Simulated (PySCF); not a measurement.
Stationary points of AtO₃⁻

Level of theory: PBE0 in PySCF with At def2-SVPD with ECP60, O def2-SVPD; scalar-relativistic core potentials, no spin–orbit coupling; density-fitted integrals.

Relaxations began from a few typed shapes. The search is not exhaustive: other isomers or separated fragments can lie lower, and high-lying points may rest on an excited occupation.

```csv
spin,group,bonds,angles,imaginary modes (cm⁻¹),ΔE (kJ/mol),ΔE with ZPE (kJ/mol)
singlet,C3v,At–O 1.963 Å (×3),O–At–O 107.4° (×3),none,0.0,0.0
"singlet (closed shell, unstable to spin polarisation)",C2v,"At–O 2.020 Å, At–O 2.628 Å (×2), O–O 1.278 Å","At–O–O 75.9° (×2), O–At–O 28.1°, O–At–O 165.9° (×2)",none,27.0,25.5
singlet,D3h,At–O 2.016 Å (×3),O–At–O 120.0° (×3),477i,147.2,–
```

The lowest minimum found is the singlet C3v: At–O 1.963 Å (×3); O–At–O 107.4° (×3).

Counting electrons, astatine keeps 2 of its valence electrons outside its bonds, so the VSEPR class is AX3E1 and the expected shape is trigonal pyramidal (C3v), as computed.

For the lowest minimum: the lowest empty level of this anion is unbound, so it and the gap depend on the basis. Spin–orbit coupling, left out here, can matter for elements this heavy.

Timing: 3 timed runs behind this (inputs of 4 atoms) needed 15 to 42 s of wall time each, on 2 to 4 threads of Intel Xeon 6975P-C (Granite Rapids), where recorded. Some hosts were shared with other jobs.
